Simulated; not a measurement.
A nudged elastic band was laid between two geometries of AsClH5NOSi (10 atoms, charge 0, multiplicity 1).

Method: RKS B3LYP-D4/def2-SVP.

```yaml
movable_images: 5
climbing_image: yes
spring: 5.0 eV/Å²
optimiser: quadratic models (default)
start_path: through a guess of the saddle point
force_threshold: 0.05 eV/Å
iteration_limit: 60
end_points: relaxed
```

Image 0:

```xyz
10
Properties=species:S:1:pos:R:3
N -1.454 -0.462 0.427
Si 0.100 -0.324 -0.300
O 0.872 -1.794 -0.229
Cl 0.050 0.071 -2.348
As 1.271 1.370 0.891
H -1.966 0.380 0.677
H -2.094 -1.176 0.085
H 0.873 -2.216 0.640
H 0.259 2.437 0.466
H 2.171 1.664 -0.307
```

Image 6:

```xyz
10
Properties=species:S:1:pos:R:3
N -1.532 -0.566 0.323
Si 0.093 -0.272 -0.159
O 1.093 -1.517 0.295
Cl -0.028 -0.126 -2.241
As 1.108 1.616 0.848
H -1.801 -0.580 1.302
H -2.306 -0.324 -0.286
H 0.776 -2.406 0.084
H 0.359 2.572 -0.082
H 2.320 1.553 -0.080
```

(1) What changes between the two ends?

(2) Give the energies along the band, and the barrier.

(3) What is the geometry of the highest image?

(4) What are the harmonic wavenumbers there?

The band took 14 iterations and roughly 8 core-minutes.

## Answers

(1) No bond is made or broken. The height of N1 over the plane of its neighbours goes from 0.23 to 0.16 Å.

(2) It converged. The highest image is number 3 of 0 to 6, 0.014 eV above the first end and 0.066 eV above the last; the last end lies 0.052 eV below the first. A vibrational analysis at the climbing image gives one clearly imaginary mode, 142i cm⁻¹: a first-order saddle point.

| image | path coordinate (Å) | energy (eV) | height of N1 over the plane of its neighbours (Å) |
| --- | --- | --- | --- |
| 0 | 0.00 | 0.000 | 0.23 |
| 1 | 0.35 | 0.002 | 0.23 |
| 2 | 0.71 | 0.008 | 0.22 |
| 3 | 1.06 | 0.014 | 0.21 |
| 4 | 1.49 | -0.005 | 0.16 |
| 5 | 1.92 | -0.040 | 0.12 |
| 6 | 2.35 | -0.052 | 0.16 |

(3) 
```xyz
10
Properties=species:S:1:pos:R:3
N -1.459 -0.588 0.429
Si 0.090 -0.276 -0.260
O 1.075 -1.609 -0.117
Cl -0.082 0.061 -2.314
As 1.083 1.551 0.883
H -1.860 0.072 1.088
H -2.184 -1.030 -0.129
H 0.715 -2.298 0.456
H 0.393 2.578 -0.016
H 2.313 1.487 -0.018
```

(4) 142i, 104, 119, 154, 209, 222, 250, 292, 380, 407, 525, 604, 654, 789, 826, 882, 926, 988, 1540, 2186, 2204, 3562, 3657, 3859 cm⁻¹.

Time of the run: 4.2 min on 2 threads of Arm Neoverse V2, with other jobs on the host, peak memory 0.32 GiB.
